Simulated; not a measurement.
Values are calculated unless marked as measured or tabulated.
Md34+, 67 electrons, occupied as [Kr] 4d10 4f14 5s2 5p5. Code: a radial shooting solver on a logarithmic mesh with Libxc functionals. Model: scalar-relativistic Kohn-Sham, exchange-only LDA, spin-polarised, spherical densities, point nucleus; open shells are filled with parallel spins first (spin-orbit coupling, left out, can overturn this in heavy ions). Some entries of the table are withheld. Estimate them.

orbital  occ.  eigenvalue (hartree)  <1/r> (bohr^-1)  r(max) (bohr)
1s up       1             -5426.620            148.0       0.006747
1s down     1             -5426.604            148.0       0.006747
2s up       1             -1084.786            34.89        0.04145
2s down     1             -1084.776            34.89        0.04145
2p up       3             -873.4552            27.27        0.03660
2p down     3             -873.4418            27.27        0.03660
3s up       1             -310.2993            12.71         0.1182
3s down     1             -310.2881            12.71         0.1182
3p up       3             -252.8921            10.62         0.1236
3p down     3             -252.8803            10.62         0.1236
3d up       5             -210.8032            9.729         0.1015
3d down     5             -210.7919            9.729         0.1015
4s up       1             -110.2896            5.611         0.2612
4s down     1             -110.2719            5.612         0.2612
4p up       3             -91.44017            4.794         0.2839
4p down     3             -91.42037            4.795         0.2839
4d up       5             -75.29078            4.341         0.2854
4d down     5             -75.26879            4.343         0.2853
4f up       7             -59.22807            4.023         0.2416
4f down     7             -59.20635            4.024         0.2416
5s up       1             -51.63242            2.784         0.5153
5s down     1             -51.54779            2.787         0.5150
5p up       3             -44.74035            2.446         0.5674
5p down     2             -44.64868            2.447         0.5671
5d up       0             -38.26196            2.213         0.6068
5d down     0             -38.17063            2.213         0.6066
6s up       0                   (1)            1.662         0.8938
6s down     0                   (2)            1.659         0.8943

Answer. 
(1) 6s up eigenvalue (hartree): -30.11858
(2) 6s down eigenvalue (hartree): -30.06310

Timing: the run behind this took 0.27 s of wall time on one thread (processor not recorded).
